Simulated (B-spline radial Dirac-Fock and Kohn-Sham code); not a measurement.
Ionisation of each subshell: Bh⁸¹⁺

System: bohrium as Bh⁸¹⁺, [Ar] 3d8 (predicted ground configuration); nuclear rms radius 5.9733 fm (A = 270).

The run's input, task.json:

```json
{"items": [{
  "Z": 107,
  "q": 81,
  "cfg": [[1, 0, 2], [2, 0, 2], [2, 1, 6], [3, 0, 2], [3, 1, 6], [3, 2, 8]],
  "A": 270,
  "rrms": 5.9733,
  "do": ["binding"]
}]}
```

Launch: `python xray_run.py task.json out`

These are calculated numbers from an atomic code on a B-spline grid; the model is relaxed Dirac-Fock hole states (ΔSCF) with Breit and QED corrections and a finite nucleus. The model has no electron correlation. Energies are counted from the vacuum level.

All terms are in eV, carry their sign (relaxation lowers the binding energy) and add up to the binding energy; ⟨r⟩ is the mean radius of the orbital in the initial state.

| subshell | −ε (Koopmans) | relaxation | Breit | self-energy | vacuum polarisation | binding energy | ⟨r⟩ (bohr) |
| --- | --- | --- | --- | --- | --- | --- | --- |
| K | 176754.1 | -63.80 | -821.75 | -656.41 | 210.48 | 175422.6 | 0.011 |
| L1 | 40383.1 | -20.50 | -112.93 | -122.12 | 39.00 | 40166.6 | 0.044 |
| L2 | 39398.0 | -26.40 | -187.12 | -23.02 | 8.31 | 39169.8 | 0.034 |
| L3 | 30933.1 | -18.35 | -84.98 | -11.91 | -0.87 | 30817.0 | 0.047 |
| M1 | 14963.6 | -3.19 | -27.25 | -30.28 | 9.92 | 14912.8 | 0.113 |
| M2 | 14530.2 | -4.13 | -44.00 | -6.92 | 2.45 | 14477.6 | 0.105 |
| M3 | 12364.3 | -2.57 | -19.51 | -4.05 | -0.23 | 12338.0 | 0.125 |
| M4,5 | 11527.4 | -3.53 | -14.92 | 0.40 | -0.24 | 11509.1 | 0.112 |

For the deepest level, K (1s), the Breit terms make up -0.468 % of the binding energy, QED -0.254 % and orbital relaxation -0.036 %.

Spin-orbit splittings: 2p 8352.8 eV, 3p 2139.7 eV.

Going to the tabulated ground configuration of the next ion removes an electron from M4,5 (3d), computed at 11509.1 eV. NIST lists 11340 ± 160 eV as the ionisation energy of this species (theoretical), -169.06 eV from the computed value. Where a p, d or f shell is open in either ion the computed value averages over both j values and all terms, while the table refers to the lowest levels; that difference holds spin-orbit splitting (largest in heavy or highly charged ions), term energies where several electrons share open shells, and correlation, and it can reach 10 % or more.
